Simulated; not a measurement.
## Abstraction of F: SF2 + SiH(SiH2)F2 → SF + Si2H3F3

Species: SF2 `FSF`, singlet; SiH(SiH2)F2, doublet; SF (Monosulfur monofluoride), doublet; Si2H3F3 `F[SiH2][SiH](F)F`, singlet. A radical takes F: the energy is the difference in strength between the S–F bond broken and the Si–F bond made.

Shapes, held fixed at every level: PBE0-D4/def2-TZVP. Flexible molecules stand in one conformer, not always the lowest. Programs: an electronic-structure code. Electronic energies: no zero-point or thermal term.

```tsv
level	kind	ΔE (kJ/mol)	less CCSD(T)/CBS estimate	core time (sum over the molecules)
r2SCAN-D4/def2-TZVPP	meta-GGA	-216.5	+18.9	49 s
PBE0-D4/def2-TZVPP	global hybrid	-216.2	+19.2	27 s
wB97M-V/def2-TZVPP	range-separated hybrid	-226.6	+8.8	92 s
wB97X-V/def2-TZVPP	range-separated hybrid	-233.3	+2.1	78 s
B2PLYP/def2-TZVPP	double hybrid	-237.6	-2.2	41 s
CCSD(T)/def2-TZVPP	coupled cluster or CI	-238.4	-3.0	16 min
CCSD/def2-TZVPP	coupled cluster or CI	-245.1	-9.7	–
CCSD(T)/CBS estimate	coupled cluster or CI	-235.4	0.0	19 min
```

The highest level, CCSD(T)/CBS estimate, gives ΔE = -235.4 kJ/mol; the levels span -245.1 to -216.2. The column of differences is taken from that level and isn't an error. No measured value is set beside it here. Open shells run unrestricted unless RO is named. The CBS estimate extrapolates MP2 from def2-TZVPP and def2-QZVPP and adds CCSD(T) − MP2 in the triple-zeta set, cores frozen. Core time is wall time times threads, on shared x86 and Arm servers, and rough.

Cost: 27 of the runs behind this (inputs of 2 to 8 atoms) took 0.45 s to 2.3 min of wall time each (median 2.9 s), on 2 to 4 threads of various AMD EPYC, Arm Neoverse and Intel Xeon processors, plus one NVIDIA H100 GPU for one of the runs. The hosts and some GPUs were shared, and the program was a development build.
